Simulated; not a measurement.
The numbers below are computed, except where a source is named.
All-electron atom: Fm II in [Rn] 5f12 7s1. Level of theory: scalar-relativistic Kohn-Sham, RPBE, spin-unpolarised, spherical densities, point nucleus (a radial shooting solver on a logarithmic mesh with Libxc functionals).

X-ray form factor f0, the Fourier transform of the density (f0(0) = 99):

sin(theta)/lambda (1/angstrom),f0 (electrons)
0.05,97.806
0.1,94.660
0.15,90.385
0.2,85.604
0.25,80.705
0.3,75.949
0.4,67.416
0.5,60.391
0.6,54.632
0.8,45.735
1,39.160
1.25,32.914
1.5,27.892
2,20.254

Cost: the calculation behind this needed 0.21 s on one thread (processor not recorded).
